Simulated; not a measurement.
Reactions of BF2GeH3 (`F[BH][GeH2][F]`).

Isolated molecules relaxed with PBE0-D4/def2-TZVP; ΔE leaves out vibrations. CBS: MP2 limit from def2 TZ/QZ plus the TZ coupled-cluster correction, frozen cores. This one scheme is used for every species, atoms too. Functionals use def2-TZVPP. Open shells (•) are unrestricted, without spin–orbit coupling. Spin–orbit coupling would lower the free atoms: a little for B, F; clearly for Ge. Elements past krypton have def2 core potentials. Bonds to Ge, In, Se are less sure, by a few kJ/mol each and by 10 to 20 or more in all where they break to atoms, as the def2 sets lack core-valence functions. Scalar relativity is left out up to krypton. One conformer a species, not always the lowest.

```csv
reaction,CCSD(T)/CBS(def2) (kJ/mol)
`F[BH][GeH2][F]` → B• + 2 F• + Ge• + 3 H•,2354
`F[BH][GeH2][F]` + `[OH][InH2]` → `FB[O][InH2]` + `[F][GeH3]`,?
`F[BH][GeH2][F]` → `FBF` + `[GeH2]`,39
`F[BH][GeH2][F]` + H₂ → `[BH2][GeH2][F]` + H–F,111
`F[BH][GeH2][F]` + `C[SeH]` → `C[Se][GeH2][F]` + `BF`,?
`F[BH][GeH2][F]` + H₂ → `[F][GeH3]` + `BF`,-37
`F[BH][GeH2][F]` + CH₃OH → `OCBF` + `[F][GeH3]`,-24
`F[BH][GeH2][F]` + CH₃NH₂ → `CNBF` + `[F][GeH3]`,-163
```

Q: Fill in the missing values. (An estimate is asked.)

A: the program gave: `F[BH][GeH2][F]` + `[OH][InH2]` → `FB[O][InH2]` + `[F][GeH3]`: -195.2 kJ/mol; `F[BH][GeH2][F]` + `C[SeH]` → `C[Se][GeH2][F]` + `BF`: -86.8 kJ/mol.

Largest T1 diagnostic: 0.017, for `[OH][InH2]`.

Wall-clock times of runs on species here (2 to 9 atoms): PBE0-D4/def2-TZVPP single point (16 runs), 0.05 to 5 s each; PBE0-D4/def2-TZVP vibrational analysis (15 runs), 0.15 s to 3.1 min each. They ran on 2 to 4 threads of various AMD EPYC, Arm Neoverse and Intel Xeon processors (where recorded). Some hosts were shared, so the times are rough. The program was a development build.
